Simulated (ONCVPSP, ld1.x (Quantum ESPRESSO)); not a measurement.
# Pseudopotentials across the periodic table

Generated with ld1.x 7.5 (TM, RRKJ, ultrasoft, PAW), atompaw 4.2 or ONCVPSP 4.0.1. The cutoff is in Ry: for ld1.x and atompaw files where the sum of valence levels is converged to 10 mRy in a Bessel basis, for ONCV files where the hardest occupied wave has 1 mHa per electron of residual kinetic energy. The error is the largest all-electron minus pseudo excitation energy over each file’s own test configurations (ionisations up to +4, promotions, holes and added fractions of an electron), all of which were solved. The labels leave out finer settings (local radius, basis sizes, second energies), which also bear on the numbers. Spin-polarised tests are not counted. The rows are a selection from randomly drawn settings: files with unsolved tests, undetermined cutoffs or missed reference levels are left out.

A true bound ghost makes a file unfit for plane-wave use even where its test errors are small: the radial tests pick states by their node count and pass the ghost by.

| element | potential | cutoff (Ry) | largest error (meV) | bound ghosts |
| --- | --- | --- | --- | --- |
| Cl | PAW, PBE, scalar-relativistic, rc 1.35/1.00 (sp), local smoothed, core correction yes, reference 3s2 3p3 | 55 | -43 | p |
| Cr | ONCV, PBEsol, scalar-relativistic, rc 1.35/1.30/1.60 (spd), local smoothed, core correction yes, reference 3s2 3p6 3d4, qcut 9.3/10.4/10.4, projectors 2/2/2 | 79 | +51 | none |
| Xe | ONCV, PBEsol, scalar-relativistic, rc 1.15/1.30/1.45 (spd), local smoothed, core correction yes, reference 4s2 4p6 4d10 5s2 5p6, qcut 11.4/13.5/11.6, projectors 2/2/3 | 97 | +41 | none |
| Re | ONCV, PBE, fully relativistic, rc 1.85/1.15/2.40 (spd), local smoothed, core correction yes, reference 5s2 5p6 5d5 6s1.5, qcut 7.2/7.7/5.5, projectors 3/2/1 | 188 | -3.9 | none |
| At | ONCV, PBE, scalar-relativistic, rc 1.55/1.85/1.60 (spd), local smoothed, core correction yes, reference 5d10 6s1.75 6p5.25, qcut 4/4/9.6, projectors 2/2/2 | 87 | -236 | s, p |

(1) Fill in the row for O: ONCV, LDA (Perdew-Wang 92), scalar-relativistic, rc 0.80/1.65/1.40 (spd), local smoothed, core correction yes, reference 2s2 2p4, qcut 9.9/6.7/7.5, projectors 2/1/2.

(2) Fill in the row for Pu: ONCV, PBE, scalar-relativistic, rc 2.10/2.75/2.65/1.05 (spdf), local smoothed, core correction yes, reference 5f5 6s2 6p6 6d1 7s2, qcut 6.4/4.1/3.3/9.8, projectors 2/2/3/2.

(3) Fill in the row for Cd: TM semilocal, LDA (PZ), scalar-relativistic, rc 2.05/2.75/1.15 (spd), local p, core correction no, reference 4d10 5s1 5p1.

## Answers

(1) cutoff 84 Ry, largest error +4762 meV, bound ghosts: none.

(2) cutoff 610 Ry, largest error -136 meV, bound ghosts: s, p, f.

(3) cutoff 90 Ry, largest error -95 meV, bound ghosts: none.

Cost: 8 timed runs behind this took 2.3 to 8 s of wall time each (median 4.3 s), on one thread (processor not recorded).
